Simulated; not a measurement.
The gradient vanishes at this geometry of C2H6Cl2Si2, reached from a start meant as C2H6Cl2Si2 (point group C1).

```xyz
12

Cl    -0.3438     1.7739    -2.2623
C     -0.2754     0.3469    -1.2198
Si     1.3260    -0.1335    -0.2970
C      0.2707    -0.6970     1.1735
Si    -1.1260     0.3412     0.4676
Cl    -3.0083    -0.4795     0.5324
H     -0.6144    -0.5179    -1.7994
H      2.1556    -1.1747    -0.9561
H      2.1483     1.0617     0.0137
H      0.6116    -0.4556     2.1789
H      0.0529    -1.7668     1.1196
H     -1.1973     1.7011     1.0491
```
Charge 0, spin multiplicity 1.

Q: Minimum or saddle, according to PBE0/def2-TZVP, restricted?

A: Minimum. Vibrational wavenumbers (cm⁻¹): 61, 116, 146, 206, 253, 336 (the lowest ones).
